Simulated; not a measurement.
Question: Name a neutral molecule of C, Se, Si and H with HOMO–LUMO gap (B3LYP/def2-TZVPP) between 5.05 and 5.35 eV and LUMO energy (PBE0/def2-TZVPP) between -1.30 and -1.00 eV (PBE0-D4/def2-TZVP geometry).

Answer: `[SiH3]C1=C[Se][SiH2]1` (5.11 eV, -1.03 eV). Other molecules can fit too; these were computed, each in one conformer that needn't be the lowest.

B3LYP here is the variant with VWN-RPA as its local correlation; programs differ in this.

Wall-clock time of a run on this molecule: PBE0-D4/def2-TZVP relaxation, 3.5 min. It ran on 4 threads of Arm Neoverse N1. Shared host; development build.
